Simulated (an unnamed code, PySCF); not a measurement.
Pulling on the O5–H6 bond in AlFH4O (SMILES O.[F][AlH2]) (multiplicity 1 held, fragments rigid). Energies count from the point at 0.970 Å.
Geometry at that point (charge 0, multiplicity 1):
```xyz
7

Al     0.4708    -0.5505    -0.0393
H      0.8584    -1.3291     1.2753
H      1.4978    -0.3163    -1.2250
F     -1.1562    -0.6343    -0.4752
O      0.2374     1.3678     0.5377
H     -0.7060     1.5620     0.4252
H      0.7352     2.0061     0.0100
```

R- and RO- levels are restricted; in cc, def2 and unpolarised 6-31G sets they are followed outwards from rest. U- levels take the lowest unrestricted solution at each point, which mixes spins at long bonds. Active spaces are followed from a long bond inwards. Curves can end on different states.

Frozen-core correlation. Rows in 6-31G* carry no dispersion term and start afresh at each structure (6-31G* with six Cartesian d functions).

Programs: unnamed code; PySCF for 6-31G* rows. Values without a source in brackets are computed.

Energies in eV.

```csv
R (Å),U-HF/6-31G*,U-PBE/cc-pV(T+d)Z,U-wB97X-V/cc-pV(T+d)Z,R-CCSD/cc-pV(T+d)Z,R-CCSD(T)/cc-pV(T+d)Z,"FIC-MRCISD+Q on CASSCF(4,3)/cc-pV(T+d)Z"
0.776,1.43,1.57,1.50,1.46,1.48,1.46
0.873,0.23,0.32,0.28,0.26,0.28,0.27
0.970,0.00,0.00,0.00,0.00,0.00,0.00
1.067,0.27,0.16,0.20,0.22,0.21,0.22
1.164,0.80,0.56,0.65,0.68,0.66,0.67
1.309,1.77,1.33,1.52,1.55,1.50,1.53
1.455,2.78,2.13,2.43,2.45,2.37,2.42
1.697,3.72,3.32,3.82,3.78,3.64,3.70
1.939,4.01,4.20,4.79,4.81,4.57,4.64
2.230,4.08,4.67,5.33,5.65,5.18,5.29
2.618,4.08,4.87,5.58,6.22,5.03,5.58
3.103,4.06,4.94,5.63,6.44,3.80,5.64
```

Doubts at one or more of the structures used: a spin-contaminated determinant (U-HF/6-31G*, U-PBE/cc-pV(T+d)Z, U-wB97X-V/cc-pV(T+d)Z); a restricted determinant that unrestricted orbitals would lower (R-CCSD/cc-pV(T+d)Z, R-CCSD(T)/cc-pV(T+d)Z); other coupled-cluster roots lie near (R-CCSD/cc-pV(T+d)Z, R-CCSD(T)/cc-pV(T+d)Z); T1 above 0.05 (R-CCSD/cc-pV(T+d)Z, R-CCSD(T)/cc-pV(T+d)Z); active orbitals that take no part (FIC-MRCISD+Q on CASSCF(4,3)/cc-pV(T+d)Z).
